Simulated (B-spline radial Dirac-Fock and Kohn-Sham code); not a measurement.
**Scattering functions of Th⁸¹⁺**

System: the Th⁸¹⁺ ion, [He] 2s2 2p5.

Level of theory: Dirac-Fock densities; a radial atomic solver. f₀ is the Fourier transform of the spherical electron density, S the Waller-Hartree incoherent function, and s = sin θ/λ. The electron scattering factor follows from the Mott-Bethe formula f_e = 0.023934 Å⁻¹·(Z − f₀)/s².

| s (Å⁻¹) | f₀ | S | f_e (Å) |
| --- | --- | --- | --- |
| 0 | 9.000 | 0.000 | – |
| 0.09 | 8.998 | 0.002 | 239.345 |
| 0.11 | 8.998 | 0.003 | 160.224 |
| 0.14 | 8.996 | 0.005 | 98.915 |
| 0.17 | 8.995 | 0.007 | 67.086 |
| 0.21 | 8.992 | 0.010 | 43.965 |
| 0.25 | 8.988 | 0.015 | 31.023 |
| 0.3 | 8.983 | 0.021 | 21.545 |
| 0.37 | 8.974 | 0.032 | 14.166 |
| 0.45 | 8.962 | 0.047 | 9.578 |
| 0.55 | 8.943 | 0.070 | 6.413 |
| 0.66 | 8.918 | 0.100 | 4.455 |
| 0.81 | 8.877 | 0.151 | 2.959 |
| 0.98 | 8.821 | 0.219 | 2.023 |
| 1.19 | 8.738 | 0.320 | 1.373 |
| 1.45 | 8.614 | 0.469 | 0.926 |
| 1.76 | 8.440 | 0.677 | 0.630 |
| 2.15 | 8.183 | 0.981 | 0.424 |
| 2.61 | 7.833 | 1.387 | 0.289 |
| 3.17 | 7.354 | 1.928 | 0.197 |
| 3.86 | 6.715 | 2.627 | 0.134 |
| 4.69 | 5.921 | 3.457 | 0.091 |
| 5.7 | 4.992 | 4.380 | 0.063 |

f₀ starts at the number of electrons, 9. The sum of ⟨r²⟩ over the electrons is 0.02567 bohr². For an ion f_e diverges as s goes to zero, because of the net charge.

Values without a named source are computed, but for edge energies of neutral atoms, which are taken from tables.
